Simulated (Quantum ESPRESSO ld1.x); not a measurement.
Input (ld1.x (Quantum ESPRESSO 7.5)):

```
 &input
    zed=47.0,
    iswitch=1,
    rel=2,
    dft='PBESOL',
    config='[Kr] 4d10 5s1',
    rel_dist='energy',
    verbosity='high',
    lsmall=.true.,
    prefix='ld1',
    max_out_wfc=37,
    file_charge='ld1.rho',
 /
```

Command: `OMP_NUM_THREADS=1 ld1.x < ld1.in > ld1.out`

Output (excerpt):

```
     Program LD1 v.7.5 starts

     --------------------------- All-electron run ----------------------------

     dirac relativistic calculation

     atomic number is 47.00
     dft =PBESOL   lsd =0 sic =0 latt =0  beta=0.20 tr2=1.0E-14
     Exchange-correlation= PBESOL
                           (   1   4  10   8   0   0   0)
     mesh =2057 r(mesh) =  99.27089 a.u. xmin = -8.00 dx = 0.00800
     1 Ry =  13.60569312 eV, c = 137.03599908

     n l j   nl                  e(Ry)          e(Ha)          e(eV)
     Spin orbit split results
     1 0 0.5 1S 1( 2.00)   -1859.621319917    -929.810659959 -25301.4370038
     2 0 0.5 2S 1( 2.00)    -273.749380069    -136.874690035  -3724.5500578
     2 1 0.5 2P 1( 2.00)    -254.430618562    -127.215309281  -3461.7049173
     2 1 1.5 2P 1( 4.00)    -241.555341857    -120.777670928  -3286.5278535
     3 0 0.5 3S 1( 2.00)     -50.170304026     -25.085152013   -682.6017605
     3 1 0.5 3P 1( 2.00)     -42.485946348     -21.242973174   -578.0507480
     3 1 1.5 3P 1( 4.00)     -40.213597361     -20.106798681   -547.1338651
     4 0 0.5 4S 1( 2.00)      -6.975887400      -3.487943700    -94.9117832
     4 1 0.5 4P 1( 2.00)      -4.557472810      -2.278736405    -62.0075765
     4 1 1.5 4P 1( 4.00)      -4.181986959      -2.090993480    -56.8988312
     3 2 1.5 3D 1( 4.00)     -26.598488383     -13.299244192   -361.8908705
     3 2 2.5 3D 1( 6.00)     -26.140703408     -13.070351704   -355.6623886
     4 2 1.5 4D 1( 4.00)      -0.572735768      -0.286367884     -7.7924671
     4 2 2.5 4D 1( 6.00)      -0.531718949      -0.265859474     -7.2344048
     5 0 0.5 5S 1( 1.00)      -0.325016588      -0.162508294     -4.4220760
     Averaged results
     1 0     1S 1( 2.00)   -1859.621319917    -929.810659959 -25301.4370038
     2 0     2S 1( 2.00)    -273.749380069    -136.874690035  -3724.5500578
     2 1     2P 1( 6.00)    -245.847100759    -122.923550379  -3344.9202081
     3 0     3S 1( 2.00)     -50.170304026     -25.085152013   -682.6017605
     3 1     3P 1( 6.00)     -40.971047023     -20.485523512   -557.4394927
     4 0     4S 1( 2.00)      -6.975887400      -3.487943700    -94.9117832
     4 1     4P 1( 6.00)      -4.307148910      -2.153574455    -58.6017463
     3 2     3D 1(10.00)     -26.323817398     -13.161908699   -358.1537813
     4 2     4D 1(10.00)      -0.548125676      -0.274062838     -7.4576297
     5 0     5S 1( 1.00)      -0.325016588      -0.162508294     -4.4220760

     final scf error:  3.1E-15 reached in  34 iterations

     Etot =  -10629.417650 Ry,   -5314.708825 Ha, -144620.594618 eV

     Ekin =   11123.380081 Ry,    5561.690040 Ha,  151341.295870 eV
     Encl =  -25783.972006 Ry,  -12891.986003 Ha, -350808.810610 eV
     Eh   =    4324.916314 Ry,    2162.458157 Ha,   58843.484151 eV
     Exc  =    -293.742038 Ry,    -146.871019 Ha,   -3996.564028 eV

     normalization and overlap integrals

     s(1S/1S) =  1.000000  <r> =   0.0311  <r2> =    0.0013  r(max) =   0.0201
     LC norm =  0.97037627 + SC norm =  0.02962373 =  1.00000000
     s(2S/2S) =  1.000000  <r> =   0.1346  <r2> =    0.0214  r(max) =   0.1142
     LC norm =  0.99379976 + SC norm =  0.00620024 =  1.00000000
     s(2P/2P) =  1.000000  <r> =   0.1141  <r2> =    0.0160  r(max) =   0.0884
     LC norm =  0.99378280 + SC norm =  0.00621720 =  1.00000000
     s(2P/2P) =  1.000000  <r> =   0.1192  <r2> =    0.0173  r(max) =   0.0927
     LC norm =  0.99403383 + SC norm =  0.00596617 =  1.00000000
     s(3S/3S) =  1.000000  <r> =   0.3685  <r2> =    0.1555  r(max) =   0.3335
     LC norm =  0.99825577 + SC norm =  0.00174423 =  1.00000000
     s(3P/3P) =  1.000000  <r> =   0.3602  <r2> =    0.1509  r(max) =   0.3204
     LC norm =  0.99831041 + SC norm =  0.00168959 =  1.00000000
     s(3P/3P) =  1.000000  <r> =   0.3711  <r2> =    0.1600  r(max) =   0.3282
     LC norm =  0.99837856 + SC norm =  0.00162144 =  1.00000000
     s(4S/4S) =  1.000000  <r> =   0.9119  <r2> =    0.9434  r(max) =   0.8235
     LC norm =  0.99955741 + SC norm =  0.00044259 =  1.00000000
     s(4P/4P) =  1.000000  <r> =   0.9795  <r2> =    1.1012  r(max) =   0.8571
     LC norm =  0.99961568 + SC norm =  0.00038432 =  1.00000000
     s(4P/4P) =  1.000000  <r> =   1.0114  <r2> =    1.1749  r(max) =   0.8850
     LC norm =  0.99963613 + SC norm =  0.00036387 =  1.00000000
     s(3D/3D) =  1.000000  <r> =   0.3438  <r2> =    0.1410  r(max) =   0.2730
     LC norm =  0.99849271 + SC norm =  0.00150729 =  1.00000000
     s(3D/3D) =  1.000000  <r> =   0.3474  <r2> =    0.1437  r(max) =   0.2752
     LC norm =  0.99851262 + SC norm =  0.00148738 =  1.00000000
     s(4D/4D) =  1.000000  <r> =   1.4035  <r2> =    2.4510  r(max) =   1.0303
     LC norm =  0.99979211 + SC norm =  0.00020789 =  1.00000000
     s(4D/4D) =  1.000000  <r> =   1.4300  <r2> =    2.5530  r(max) =   1.0386
     LC norm =  0.99979821 + SC norm =  0.00020179 =  1.00000000
     s(5S/5S) =  1.000000  <r> =   3.1343  <r2> =   11.4661  r(max) =   2.4840
     LC norm =  0.99996264 + SC norm =  0.00003736 =  1.00000000

     LC charge = 46.85855717 + SC charge =  0.14144283 = 47.00000000

     ------------------------ End of All-electron run ------------------------
```

Run on one thread of a shared host, so times are rough (Intel(R) Xeon(R) Processor @ 2.60GHz): 0.8 s of CPU time, 0.83 s wall, 34 iterations on 2057 mesh points.
